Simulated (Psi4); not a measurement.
HO, charge +1, triplet, at a GFN2-xTB geometry (a state made from the parent by changing its charge; the spin is typed, not shown lowest), with bond 2-1 at 2.2 times its length; HF/def2-SV(P) (Psi4).

Input for Psi4:
```
memory 2 GB

molecule {
1 3
O    -0.00000000   -0.00000000   -0.11663637
H     0.00000000    0.00000000    2.19276378
}

set {
  basis def2-sv(p)
  reference uhf
  stability_analysis check
  scf_type pk
}

energy('scf')
print_variables()
```

The log (banner, timings and long lists left out):

```
   => Loading Basis Set <=

    Name: DEF2-SV(P)
    Role: ORBITAL
    Keyword: BASIS

         ---------------------------------------------------------
                                   SCF
               by Justin Turney, Rob Parrish, Andy Simmonett
                          and Daniel G. A. Smith
                              UHF Reference
         ---------------------------------------------------------

  ==> Geometry <==

    Molecular point group: c2v
    Full point group: C_inf_v

    Geometry (in Angstrom), charge = 1, multiplicity = 3:

       Center              X                  Y                   Z               Mass
    ------------   -----------------  -----------------  -----------------  -----------------
         O            0.000000000000     0.000000000000    -0.136888015006    15.994914619570
         H            0.000000000000     0.000000000000     2.172512134994     1.007825032230

  Running in c2v symmetry.

  Rotational constants: A = ************  B =      3.33388  C =      3.33388 [cm^-1]
  Rotational constants: A = ************  B =  99947.20590  C =  99947.20590 [MHz]
  Nuclear repulsion =    1.833124365805553

  Charge       = 1
  Multiplicity = 3
  Electrons    = 8
  Nalpha       = 5
  Nbeta        = 3

  ==> Algorithm <==

  SCF Algorithm Type is PK.
  DIIS enabled.
  MOM disabled.
  Fractional occupation disabled.
  Guess Type is SAD.
  Energy threshold   = 1.00e-06
  Density threshold  = 1.00e-06
  Integral threshold = 1.00e-12

  ==> Primary Basis <==

  Basis Set: DEF2-SV(P)
    Blend: DEF2-SV(P)
    Number of shells: 8
    Number of basis functions: 16
    Number of Cartesian functions: 17
    Spherical Harmonics?: true
    Max angular momentum: 2

  ==> Integral Setup <==

  Using in-core PK algorithm.
   Calculation information:
      Number of atoms:                   2
      Number of AO shells:               8
      Number of primitives:             16
      Number of atomic orbitals:        17
      Number of basis functions:        16

      Integral cutoff                 1.00e-12
      Number of threads:                 1

  Performing in-core PK
  Using 18632 doubles for integral storage.
  We computed 666 shell quartets total.
  Whereas there are 666 unique shell quartets.

  ==> DiskJK: Disk-Based J/K Matrices <==

    J tasked:                  Yes
    K tasked:                  Yes
    wK tasked:                  No
    Schwarz Cutoff:          1E-12

[...]
   @UHF iter  89:   -74.71883994217251    1.85656e-02   1.85747e-02 DIIS/ADIIS
   @UHF iter  90:   -74.73931978984673   -2.04798e-02   1.39106e-02 DIIS/ADIIS
   @UHF iter  91:   -74.74559867812562   -6.27889e-03   1.71469e-02 DIIS/ADIIS
   @UHF iter  92:   -74.74650139738378   -9.02719e-04   1.52632e-02 DIIS/ADIIS
   @UHF iter  93:   -74.74204256887502    4.45883e-03   2.48333e-02 DIIS/ADIIS
   @UHF iter  94:   -74.74188776670087    1.54802e-04   2.72198e-02 DIIS/ADIIS
   @UHF iter  95:   -74.74887233875292   -6.98457e-03   8.23347e-03 DIIS/ADIIS
   @UHF iter  96:   -74.75619370844394   -7.32137e-03   2.07172e-03 DIIS/ADIIS
   @UHF iter  97:   -74.75647172503042   -2.78017e-04   3.73882e-03 DIIS/ADIIS
   @UHF iter  98:   -74.75380048695510    2.67124e-03   3.57916e-03 DIIS/ADIIS
   @UHF iter  99:   -74.75690498893043   -3.10450e-03   6.03404e-03 DIIS/ADIIS
   @UHF iter 100:   -74.68475747589558    7.21475e-02   2.66412e-02 DIIS/ADIIS

PsiException: Could not converge SCF iterations in 100 iterations.

  Failed to converge.

Traceback (most recent call last):
  File "psi4", line 375, in <module>
  File "<string>", line 25, in <module>
  File "site-packages/psi4/driver/driver.py", line 533, in energy
  File "site-packages/psi4/driver/procrouting/proc.py", line 2760, in run_scf
  File "site-packages/psi4/driver/procrouting/proc.py", line 2047, in scf_helper
  File "site-packages/psi4/driver/procrouting/scf_proc/scf_iterator.py", line 93, in scf_compute_energy
  File "site-packages/psi4/driver/procrouting/scf_proc/scf_iterator.py", line 86, in scf_compute_energy
  File "site-packages/psi4/driver/procrouting/scf_proc/scf_iterator.py", line 609, in scf_iterate

psi4.driver.p4util.exceptions.SCFConvergenceError: Could not converge SCF iterations in 100 iterations.

Printing out the relevant lines from the Psithon --> Python processed input file:
    core.IO.set_default_namespace("")
    core.set_global_option("BASIS", "def2-sv(p)")
    core.set_global_option("REFERENCE", "uhf")
    core.set_global_option("STABILITY_ANALYSIS", "check")
    core.set_global_option("SCF_TYPE", "pk")
--> energy('scf')
    print_variables()

!-------------------------------------------------------!
!                                                       !
!  Could not converge SCF iterations in 100 iterations. !
!                                                       !
!-------------------------------------------------------!
```

The run did not converge; its last values are not results.
